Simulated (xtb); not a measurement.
Intended: BrSn, doublet, geometry from GFN2-xTB (such geometries of metal compounds can be far from the true shape) (the spin is typed, not shown lowest), atoms displaced at random by about 0.06 Å a coordinate, GFN2-xTB run with xtb 6.7.1.

The xtb input:
```
$ xtb mol.xyz --gfn 2 --chrg 0 --uhf 1 --ohess --alpb bennzene --json

# file mol.xyz
2

Sn    -0.02436515     0.01163517    -1.07201376
Br     0.01177471     0.01260531     1.55541563
```

It wrote (shortened):

```
   ID    Z sym.   atoms
    1   50 Sn     1
    2   35 Br     2

           -------------------------------------------------
          |                Calculation Setup                |
           -------------------------------------------------

########################################################################
[ERROR] Program stopped due to fatal error
-2- Could not setup defaults
-1- solv_model_loadInternalParam: solvent: 'bennzene' is not parametrized
########################################################################
```

Find the mistake and give the fix.

The solvent name is misspelt. The program stops before any SCF cycle: `-1- solv_model_loadInternalParam: solvent: 'bennzene' is not parametrized`. Mend: a solvent from the ALPB list, or none as in the mended run.
```diff
-$ xtb mol.xyz --gfn 2 --chrg 0 --uhf 1 --ohess --alpb bennzene --json
+$ xtb mol.xyz --gfn 2 --chrg 0 --uhf 1 --ohess --json
```
The mended run converges to -6.22182 Eh.
